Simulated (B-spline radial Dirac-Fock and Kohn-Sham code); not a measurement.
These are calculated numbers from a radial B-spline solver; the model is relaxed Dirac-Fock hole states (ΔSCF) with Breit and QED corrections and a finite nucleus. Free atoms and ions in their tabulated ground configurations, energies from the vacuum level.

Task: Order these levels by binding energy, lowest first.
A. Rn²⁺ 5p1/2
B. Md⁴⁺ 5p3/2
C. Dy⁴⁺ 4p1/2
D. Bi⁵⁺ 5p1/2
E. Pd³⁺ 3d5/2
F. Re⁷⁺ 5s

Result: D (184.9 eV), A (189.5 eV), F (192.7 eV), B (344.6 eV), E (386.7 eV), C (402.1 eV).
